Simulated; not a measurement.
Species: the einsteinium ion Es12+. Configuration: [Xe] 4f14 5d10 5f(5/2: 6, 7/2: 0) 6s1 6p(1/2: 2, 3/2: 0) (not the ground configuration).

Calculated with a radial shooting solver on a logarithmic mesh with Libxc functionals: Dirac Kohn-Sham, BLYP, spin-unpolarised, spherical densities, finite nucleus; Fermi nuclear charge, rms radius 5.85 fm (estimated from 0.836 A^(1/3) + 0.57 fm).

Energy parts (eV):
| part | energy |
|---|---|
| total | -923299.98 |
| kinetic | 1180349.51 |
| electron-nucleus | -2411243.33 |
| Hartree | 322380.62 |
| exchange-correlation | -14786.77 |

Orbitals (lengths in bohr, moments of r in powers of bohr; r(max) is where P^2 peaks; r(90%) holds 90 % of the orbital's charge):
orbital  occ.  eigenvalue (eV)      <r>  r(90%)    r(max)
1s1/2       2        -138807.5  0.01220  0.0228  0.007067
2s1/2       2        -26844.51  0.05032  0.0801   0.04325
2p1/2       2        -25998.74  0.04024  0.0688   0.03013
2p3/2       4        -20448.50  0.05148  0.0838   0.04002
3s1/2       2        -7086.285   0.1315   0.195    0.1226
3p1/2       2        -6690.755   0.1229   0.187    0.1129
3p3/2       4        -5387.470   0.1430   0.214    0.1323
3d3/2       4        -4762.204   0.1227   0.191    0.1011
3d5/2       6        -4509.820   0.1285   0.198    0.1062
4s1/2       2        -2031.479   0.2838   0.407    0.2719
4p1/2       2        -1847.358   0.2807   0.407    0.2670
4p3/2       4        -1494.801   0.3191   0.460    0.3038
4d3/2       4        -1203.072   0.3130   0.463    0.2905
4d5/2       6        -1140.085   0.3241   0.478    0.3007
4f5/2       6        -755.8379   0.3071   0.472    0.2513
4f7/2       8        -738.4316   0.3124   0.479    0.2556
5s1/2       2        -621.2077   0.5760   0.811    0.5534
5p1/2       2        -545.1020   0.5927   0.841    0.5645
5p3/2       4        -453.0094   0.6699   0.949    0.6370
5d3/2       4        -340.1674   0.7249    1.04    0.6728
5d5/2       6        -326.0095   0.7490    1.08    0.6949
5f5/2       6        -197.3095   0.9064    1.35    0.7928
5f7/2       0        -194.6712   0.9199    1.37    0.8051
6s1/2       1        -239.7324    1.147    1.60     1.104
6p1/2       2        -212.3939    1.217    1.70     1.165
6p3/2       0        -189.1641    1.354    1.89     1.304

The highest occupied level is 5f5/2 at -197.31 eV. Summed over all electrons, <r^2> = 24.08 bohr^2, which gives a Langevin (diamagnetic) susceptibility term of -19.1 x 10^-6 cm^3/mol. The density falls to 0.001 e/bohr^3 at r = 2.40 bohr. The electron density at the nucleus is 1.12e+07 e/bohr^3.

Timing: the run behind this took 0.19 s on one thread (processor not recorded).
